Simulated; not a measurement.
Isomers of C4H6Br4N2V (doublet), relaxed with PBE-D4/def2-SVP; total energies from the program at RPA@PBE/def2-TZVP.

```
isomer                     description   energy (Eh)
     A    cis-V(NCMe)2Br4 (C4H6Br4N2V)  -11500.37581
     B  trans-V(NCMe)2Br4 (C₄H₆Br₄N₂V)  -11500.36890
```

Correlated methods freeze 47 core orbitals; core or outer-core shells of Br, V are correlated, in sets that lack core-valence functions.

Problem. Work out the relative energies (1 Eh = 2625.5 kJ/mol) and the Boltzmann populations at 298 K from electronic energies alone (R = 8.314 J/mol/K).

Solution. ΔE: A 0.0, B 18.1 kJ/mol. RT = 2.48 kJ/mol. Factors exp(−ΔE/RT): A 1, B 0.000677; sum 1.001. Populations: A 99.9 %, B 0.1 %. Zero-point energy, vibrational entropy and symmetry numbers are left out and can shift these; an error of 4 kJ/mol changes a ratio by a factor of 5.0. Over the other density-functional and correlated levels in def2 sets, the gap between A and B ranges from 7 to 58 kJ/mol.

Of two timed runs behind this (inputs of 17 atoms), the shorter took 28 s of wall time and the longer 33 s, on one NVIDIA H100 GPU, with 2 threads of AMD EPYC 7R13. The hosts and some GPUs were shared, so the times are rough. The program was a development build.
